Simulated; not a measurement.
A set of 12 reactions (ligand exchange), with CCSD(T)/CBS values in kJ/mol:

| reaction | ΔE |
| --- | --- |
| `[OH][GeH3]` + `BC(=C)O` → `BC(=C)[O][GeH3]` + H₂O | -2.8 |
| `O=CB[SiH3]` + `O[SiH3]` → `[SiH3]BO[SiH3]` + `C=O` | -133.0 |
| `CC(C)=N[SiH3]` + `OCS` → `[SiH3]OCS` + `CC(C)=N` | -61.0 |
| `C=N[SiH2]N[SiH3]` + H₂Se → `[SiH3]N[SiH2][SeH]` + `C=N` | -24.5 |
| `BC1[SiH2][SiH2]1` + `CO[SiH2]N` → `BN[SiH2]OC` + `C1[SiH2][SiH2]1` | -72.9 |
| `[SiH3][Ge]([Cl])([Cl])[Cl]` + `CS[Si]O` → `CS[Si]O[SiH3]` + `[Cl][GeH]([Cl])[Cl]` | -61.9 |
| `O[SiH2]/C=C\[SiH2]O` + `CO[SiH](O)O` → `CO[SiH](O)O[SiH2]O` + `C=C[SiH2]O` | -126.0 |
| `[NH2][SnH2][SiH2]O` + `C[NH][GeH3]` → `C[N]([GeH3])[SiH2]O` + `[NH2][SnH3]` | -47.6 |
| `N[Si](F)([SiH3])Cl` + CH₃OH → `CO[Si](N)(F)[SiH3]` + HCl | -10.2 |
| `[CH3][AlH][SnH2][OH]` + HBr → `[OH][SnH2][Br]` + `[CH3][AlH2]` | -65.3 |
| `[PH2][GeH2][SH]` + `[OH][SbH2]` → `P[O][SbH2]` + `[SH][GeH3]` | 40.2 |
| `C=C(F)[SiH](O)O` + `N[SiH](F)F` → `O[SiH](O)N[SiH](F)F` + `C=CF` | -81.3 |

Isolated molecules relaxed with PBE0-D4/def2-TZVP; ΔE leaves out vibrations. CCSD(T)/CBS adds triple-zeta CCSD(T) − MP2 to the extrapolated MP2 energy (def2 sets, frozen cores). This one scheme is used for every species. Functionals use def2-TZVPP. B3LYP here is the variant with VWN-RPA as its local correlation; programs differ in this. def2 core potentials past Kr. For Br, Ge, Sb, Se, Sn outer-core shells are correlated without core-valence functions, which leaves a few kJ/mol of doubt a bond. Scalar relativity is left out up to krypton. Each species was taken in one conformer, which may not be the lowest.

Task: Give the mean, mean absolute and largest difference (level minus CCSD(T)/CBS, kJ/mol) for: PBE0-D4, B3LYP-D4, ωB97X-V, ωB97M-V, B2PLYP, PBE0, B3LYP, MP2/def2-TZVPP, CCSD/def2-TZVPP, CCSD(T)/def2-TZVPP, MP2/def2-QZVPP, HF/CBS(def2), MP2/CBS(def2), CCSD/CBS(def2). (Estimate.)

Result: Computed: 
```
             level   mean  mean absolute  largest
           PBE0-D4    6.7            7.2     13.7
          B3LYP-D4    0.7            2.8     -6.3
           ωB97X-V    0.0            2.7      6.6
           ωB97M-V    0.3            2.4      5.7
            B2PLYP   -0.6            3.3      7.8
              PBE0    7.0            7.4     13.6
             B3LYP    1.3            4.3     12.9
    MP2/def2-TZVPP   -1.1            2.2     -8.9
   CCSD/def2-TZVPP   -3.0            5.0    -10.1
CCSD(T)/def2-TZVPP   -1.1            3.1     -7.6
    MP2/def2-QZVPP   -0.9            2.0     -5.1
      HF/CBS(def2)  -14.6           19.0    -29.6
     MP2/CBS(def2)    0.0            2.0     -4.8
    CCSD/CBS(def2)   -1.9            2.4     -5.2
```

The largest T1 diagnostic in the set is 0.021, for `O=CB[SiH3]` (customary mark 0.02).

CCSD(T)/CBS is a level of theory with its own doubt, and the functionals carry their triple-zeta basis error, so these figures describe this set and don't rank the functionals.

Wall times of runs on species here (2 to 15 atoms): PBE0-D4/def2-TZVPP single point (48 runs), 0.2 to 51 s each on 2 to 4 threads, plus one NVIDIA H100 GPU for 5 of the runs; B97M-V/def2-TZVPP single point (35 runs), 0.55 to 30 s each on 2 to 4 threads; wB97M-V/def2-TZVPP single point (48 runs), 0.55 to 36 s each on 2 to 4 threads, plus one NVIDIA H100 GPU for 5 of the runs; CCSD(T)/def2-QZVPP single point (12 runs), 0.95 s to 6.2 min each on 2 to 4 threads, plus one NVIDIA H100 GPU for 3 of the runs; PBE0-D4/def2-TZVP relaxation (48 runs), 0.65 s to 2.5 min each on 2 to 4 threads, plus one NVIDIA H100 GPU for 6 of the runs; PBE0-D4/def2-TZVP vibrational analysis (35 runs), 0.8 s to 6.5 min each on 2 to 4 threads. They ran on various AMD EPYC, Arm Neoverse and Intel Xeon processors (where recorded). Some hosts and some GPUs were shared, so the times are rough. The program was a development build.
